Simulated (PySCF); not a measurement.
C$_{4}$H$_{12}$NSi, charge +1, singlet, geometry from GFN2-xTB (a state made from the parent by changing its charge). Base run: DF-TPSS/STO-3G (PySCF).

Here is a job for PySCF.
```python
from pyscf import gto, scf, dft

mol = gto.M(
    atom='''
C    -1.850540   -1.496948    0.539624
C    -1.366552   -0.605599   -0.595255
N    -0.096049    0.065395   -0.262686
Si   -0.101975    1.584728    0.440950
C     1.075539   -0.765668   -0.546331
C     2.387721   -0.150350   -0.105307
H    -2.020823   -0.913171    1.441143
H    -1.134701   -2.282188    0.764237
H    -2.786238   -1.968205    0.253283
H    -2.128444    0.144315   -0.818270
H    -1.205618   -1.199622   -1.496558
H    -1.426099    2.165918    0.549868
H     1.109451    2.230619    0.893606
H     0.937040   -1.728986   -0.048578
H     1.099680   -0.948156   -1.625389
H     3.198662   -0.830377   -0.354111
H     2.574548    0.789625   -0.621618
H     2.405524    0.007660    0.971497
''',
    basis='sto-3g',
    charge=1,
    spin=0,
    verbose=5,
)

mf = dft.RKS(mol)
mf.xc = 'tpss'
mf = mf.density_fit(auxbasis='def2-universal-jkfit')
mf.kernel()
```

The job was repeated with other settings on one machine. Differences are taken from the largest basis of the Pople family in the series, which isn't the basis-set limit (6-311+G(2d,p): -503.764627 Eh). The cheapest run took about 9 core-seconds (a rough figure).

```tsv
setting	basis functions	cost, times the cheapest (rough)	difference in total energy (mEh)
STO-3G	46	1	5919.76
3-21G	82	2	2764.00
6-31G*	112	3	92.17
6-311G**	188	4	9.36
6-311+G(2d,p)	242	6	reference
```

Times come from a shared machine, hold the start-up and are rough. Total energies converge more slowly with the basis than energy differences do.
